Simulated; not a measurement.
Values are calculated unless marked as measured or tabulated.
Species: Ds. Configuration: [Hg] 5f14 6p5 6d9 7s1 7d1 (a chosen configuration; the ground configuration is not known). Level of theory: Dirac Kohn-Sham, PBE, spin-unpolarised, spherical densities, finite nucleus; open shells fill j = l - 1/2 first; Fermi nuclear charge, rms radius 6.05 fm (estimated from 0.836 A^(1/3) + 0.57 fm) (a radial shooting solver on a logarithmic mesh with Libxc functionals).

Radial electron density D(r) = 4 pi r^2 rho(r):

| r (bohr) | D(r) (e/bohr) |
|---|---|
| 0.0007831 | 50.93 |
| 0.0009338 | 61.34 |
| 0.001114 | 73.27 |
| 0.001338 | 87.39 |
| 0.001596 | 102.4 |
| 0.001903 | 118.5 |
| 0.002269 | 135.3 |
| 0.002728 | 152.8 |
| 0.003253 | 168.4 |
| 0.003879 | 181.7 |
| 0.004625 | 191.3 |
| 0.00556 | 196.1 |
| 0.00663 | 195.1 |
| 0.007905 | 188.9 |
| 0.009427 | 179.4 |
| 0.01133 | 169.6 |
| 0.01351 | 164.7 |
| 0.01611 | 168.2 |
| 0.01921 | 181.1 |
| 0.02309 | 200.8 |
| 0.02754 | 217.1 |
| 0.03284 | 221.8 |
| 0.03916 | 211.3 |
| 0.04707 | 192.5 |
| 0.05612 | 183.6 |
| 0.06692 | 194.7 |
| 0.0798 | 216.7 |
| 0.09592 | 223.9 |
| 0.1144 | 200.5 |
| 0.1364 | 166.3 |
| 0.1626 | 154.8 |
| 0.1955 | 169.6 |
| 0.2331 | 172.0 |
| 0.278 | 139.0 |
| 0.3315 | 94.13 |
| 0.3984 | 71.06 |
| 0.4751 | 70.75 |
| 0.5665 | 68.45 |
| 0.6756 | 55.48 |
| 0.812 | 38.97 |
| 0.9683 | 27.16 |
| 1.155 | 19.34 |
| 1.377 | 13.74 |
| 1.655 | 9.282 |
| 1.973 | 6.001 |
| 2.353 | 3.527 |
| 2.806 | 1.808 |
| 3.373 | 0.7511 |
| 4.022 | 0.2777 |
| 4.796 | 0.1090 |
| 5.719 | 0.07582 |
| 6.874 | 0.09060 |
| 8.197 | 0.1082 |
| 9.775 | 0.1114 |
| 11.66 | 0.09077 |
| 14.01 | 0.05116 |
| 16.71 | 0.02134 |
| 19.92 | 0.006387 |
| 23.75 | 0.001281 |
| 28.55 | 0.0001475 |

D(r) has 6 maxima, at r = 0.00588, 0.0318, 0.0914, 0.217, 0.502, 9.24 bohr, and minima at 0.0138, 0.0557, 0.158, 0.428, 5.67 bohr, inside which lie 2.23, 10.56, 30.23, 63.50, 109.08 electrons.

Timing: the run behind this took 0.24 s of wall time on one thread (processor not recorded).
